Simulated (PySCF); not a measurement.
Ga(H)(OH)2(NH3) (GaH₆NO₂), SMILES N.[OH][GaH][OH] (of its parts, which are bonded in the computed structure), neutral, multiplicity 1.

Coordinates come from a TPSSh-D3(BJ)/def2-SVP optimisation. The structure was generated by enumeration; whether it is a known compound was not checked. One conformer was computed; it need not be the lowest.

Computed with TPSSh-D3(BJ)/def2-SVP (PySCF).

Frequencies are harmonic and unscaled.

```
mode  ν (cm⁻¹)  IR (km/mol)  Raman (Å⁴/amu)  depolarisation  moving atoms (share of kinetic energy)
----  --------  -----------  --------------  --------------  --------------------------------------
1           37         22.1             0.2            0.73                  O 45 %, H 32 %, N 18 %
2          150         63.3             0.5            0.57          O 42 %, H 34 %, N 15 %, Ga 9 %
3          163          6.2             0.1            0.73                                  H 88 %
4          170         49.4             0.6            0.73                          H 59 %, O 27 %
5          191          3.7             2.2            0.75                 O 47 %, H 37 %, Ga 15 %
6          249         63.4             2.5            0.75                                  H 87 %
7          374         53.5             1.1            0.17                 N 56 %, H 23 %, Ga 20 %
8          519         48.3             6.8            0.75                                  H 88 %
9          568         21.8             6.3            0.70                          H 82 %, N 11 %
10         636         93.9             4.5            0.33                          H 56 %, O 32 %
11         638          5.0             9.6            0.19                          O 57 %, H 34 %
12         654        148.8             5.4            0.51                           H 78 %, N 8 %
13         664         99.9             4.1            0.68                 O 65 %, Ga 20 %, H 13 %
14         776         90.7             1.5            0.73                           H 89 %, O 9 %
15         803        126.4             3.9            0.75                                  H 90 %
16        1158        190.9             0.3            0.13                          H 82 %, N 18 %
17        1620         22.8             8.0            0.74                                  H 95 %
18        1643         17.8             7.2            0.73                                  H 95 %
19        1973        206.1           133.7            0.18                                  H 99 %
20        3431         10.2           106.1            0.00                                  H 98 %
21        3560         53.0            32.4            0.73                           H 92 %, N 8 %
22        3581         37.9            54.4            0.68                           H 92 %, N 8 %
23        3811         28.4           104.4            0.24                                  H 94 %
24        3830         29.9           119.1            0.26                                  H 94 %
```
